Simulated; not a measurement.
An input meant for Si3O4⁻ (charge -1, doublet).

```yaml
crystal:
  periodic: [false, false, false]
  atoms:
    - {symbol: Si, position_ang: [-0.791884, -0.860098, -1.793354]}
    - {symbol: Si, position_ang: [-1.245875, -0.750290, 0.533349]}
    - {symbol: Si, position_ang: [1.149053, 0.764910, -0.086546]}
    - {symbol: O, position_ang: [0.660042, 0.174397, -1.523711]}
    - {symbol: O, position_ang: [0.085730, 0.247763, 1.054453]}
    - {symbol: O, position_ang: [-2.240238, -1.227596, 1.636565]}
    - {symbol: O, position_ang: [2.383172, 1.650905, 0.179245]}
basis:
  gaussian: {orbitals: aug-cc-pVDZ}
total_charge: -1
magnetization: {spin_polarized: true, initial_magnetization: 11}
hamiltonian: {xc: {name: HF}}
correlation: {method: mp2, electrons: outside_noble_gas}
scf: {omitted_lower_state_checks: [starts]}
```

```sh
$ dft run in.yaml --threads 4 --pin off --events-out ev --progress --plain --max-ram 4787MiB
```

Shortened log:

```
Functional definition: HF
  name "HF"
  cite "Fock, Z. Phys. 61, 126 (1930) doi:10.1007/BF01340294"
  parent pbe
  exchange = exact_x
  correlation = 0
these checks for a lower state are left out or cut short: starts
1716 factors; integrals over basis functions are off by at most 2.5e-4 eV
mean field evaluation 1: about -31705.4520 eV, gradient 2.6e1 eV
mean field evaluation 2: about -31705.4580 eV, gradient 2.6e1 eV
mean field evaluation 4: about -31714.0554 eV, gradient 1.0e1 eV
mean field evaluation 8: about -31719.4182 eV, gradient 5.7e0 eV
mean field evaluation 16: about -31720.4956 eV, gradient 9.0e-2 eV
mean field evaluation 32: about -31720.7143 eV, gradient 7.0e-2 eV
mean field -31720.71469716 eV, -1165.7147640479 hartree, gradient 2.3e-6 eV, S^2 35.798882; 0 other end points of the search recorded, 0 dependent functions left out
19 core orbitals not correlated: weight in the atoms' cores, before any rotation towards them, 1.000 or more for the frozen orbitals, at most 0.000 for the correlated occupied ones
reference -31720.71469716 eV, -1165.7147640479 hartree; 24, 13 occupied and 130, 141 virtual orbitals, 1716 factors
second order -22.37449947 eV of doubles, -0.00000000 eV of singles
Total energy: -31743.08919663 eV, -1166.5370117374 hartree
Checks for a lower state left out: starts
```

(1) What is wrong with this run?

Answers

(1) The spin is set far too high (11 unpaired electrons typed, 1 in the doublet as meant). Self-consistency was reached. The result belongs to that input, not to the species as meant.

Timing: the run behind this (7 atoms in its input) needed 12 s of wall time on 4 threads of Arm Neoverse V2. The host was shared, so the time is rough. The program was a development build.
